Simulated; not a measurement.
Species: Cn0.7+. Configuration: [Ar] 3d10 4s1.3 4p6 4d10 4f14 5s2 5p6 5d10 5f14 6s2 6p6 6d10 7s2 (fractional occupations, a model configuration). Method: Dirac Kohn-Sham, PBE, spin-unpolarised, spherical densities, point nucleus; computed with a radial shooting solver on a logarithmic mesh with Libxc functionals.

Normalised radial functions P(r) = r R(r) (large component), r in bohr:

r,6p3/2,7s1/2
0.001799,0.0088,0.0687
0.002094,0.0115,0.0709
0.002438,0.0148,0.0724
0.002838,0.0191,0.0729
0.003331,0.0249,0.0722
0.003877,0.0318,0.0698
0.004514,0.0404,0.0655
0.005297,0.0516,0.0585
0.006166,0.0646,0.0491
0.007179,0.0802,0.0369
0.008357,0.0985,0.0217
0.009807,0.1205,0.0025
0.01142,0.1437,-0.0181
0.01329,0.1681,-0.0401
0.0156,0.1933,-0.0631
0.01816,0.2142,-0.0826
0.02114,0.2286,-0.0967
0.02461,0.2320,-0.1023
0.02888,0.2181,-0.0955
0.03362,0.1834,-0.0745
0.03914,0.1242,-0.0388
0.04593,0.0359,0.0118
0.05347,-0.0665,0.0650
0.06225,-0.1732,0.1122
0.07247,-0.2632,0.1396
0.08504,-0.3108,0.1328
0.099,-0.2860,0.0855
0.1153,-0.1802,0.0037
0.1353,0.0057,-0.0970
0.1575,0.2100,-0.1716
0.1833,0.3735,-0.1900
0.2134,0.4247,-0.1316
0.2504,0.3084,0.0018
0.2915,0.0495,0.1497
0.3394,-0.2718,0.2506
0.3983,-0.5390,0.2436
0.4636,-0.6012,0.1140
0.5398,-0.4220,-0.0919
0.6284,-0.0436,-0.2891
0.7374,0.4392,-0.3911
0.8584,0.8326,-0.3361
0.9994,1.0593,-0.1410
1.173,1.0846,0.1527
1.365,0.9446,0.4342
1.589,0.7196,0.6492
1.85,0.4839,0.7602
2.171,0.2787,0.7605
2.528,0.1445,0.6726
2.943,0.0650,0.5345
3.453,0.0237,0.3756
4.02,0.0076,0.2413
4.68,0.0020,0.1381
5.449,0.0004,0.0691
6.394,0.0001,0.0283
7.444,0.0000,0.0101

6p3/2: eigenvalue -61.826 eV, 4 radial nodes at r = 0.0486, 0.135, 0.299, 0.638 bohr, <r> = 1.21 bohr, 90 % of the charge inside 1.73 bohr. 7s1/2: eigenvalue -16.006 eV, 6 radial nodes at r = 0.0100, 0.0444, 0.116, 0.250, 0.506, 1.08 bohr, <r> = 2.32 bohr, 90 % of the charge inside 3.37 bohr.

Timing: the calculation behind this took 0.14 s of wall time on one thread (processor not recorded).
